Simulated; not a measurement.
Starting geometry of a relaxation: H8O3Si3 (intended: SMILES O[Si](O)([SiH3])O[SiH3]), positions of Si2 and O3 exchanged.

```xyz
14

O     -1.3062    -1.1790    -1.8365
Si    -0.2916    -1.8556     0.6722
O     -0.3839    -0.6071    -0.5066
Si    -1.4399     1.1716     0.3571
O      1.1892    -0.1758    -1.0768
Si     2.2063     0.0595     0.2949
H     -1.2847    -0.4390    -2.4943
H     -1.2336    -2.0479     0.9093
H     -1.4547     2.2566    -0.6349
H     -2.8205     0.7958     0.6951
H     -0.7506     1.6226     1.5745
H      3.5496     0.4359    -0.1690
H      2.3239    -1.1844     1.0718
H      1.6966     1.1469     1.1431
```
Charge 0, spin multiplicity 1.

Question: Describe the outcome of relaxing it with PBE0/def2-TZVP, restricted.

Answer: After 73 energy evaluations the energy has fallen by 297.9 kcal/mol and it rearranges. Against the start: Newly counted as bonds: O1–O3 (1.72 → 1.44 Å), Si2–O5 (2.84 → 1.66 Å), O3–Si4 (2.24 → 1.72 Å). The end point (C1): minimum.

Final geometry:
Bond lengths (Å): O1–O3 1.443, O1–H7 0.985, Si2–O3 2.025, Si2–O5 1.657, Si2–H8 1.543, O3–Si4 1.722, Si4–H9 1.478, Si4–H10 1.478, Si4–H11 1.475, O5–Si6 1.639, Si6–H12 1.485, Si6–H13 1.489, Si6–H14 1.486; angles (°): O3–O1–H7 98.7, O3–Si2–O5 98.8, O3–Si2–H8 83.8, O5–Si2–H8 100.0, O1–O3–Si2 107.7, O1–O3–Si4 106.5, Si2–O3–Si4 119.7, O3–Si4–H9 106.6, O3–Si4–H10 108.7, O3–Si4–H11 103.9, H9–Si4–H10 111.6, H9–Si4–H11 112.0, H10–Si4–H11 113.5, Si2–O5–Si6 142.9, O5–Si6–H12 109.2, O5–Si6–H13 110.3, O5–Si6–H14 109.7, H12–Si6–H13 109.4, H12–Si6–H14 109.1, H13–Si6–H14 109.0.

Another start of this set ends 148.5 kcal/mol lower at this level (the intended structure, SMILES O[Si](O)([SiH3])O[SiH3]; C1). Bonds are judged by distance (1.2 times the sum of covalent radii, 1.32 for bridging hydrogen, 1.5 where pieces are held stiffly; atoms across a flat four-ring of two O, N, S or halogen bridges, and doubly bridged s-block atoms, are not joined).
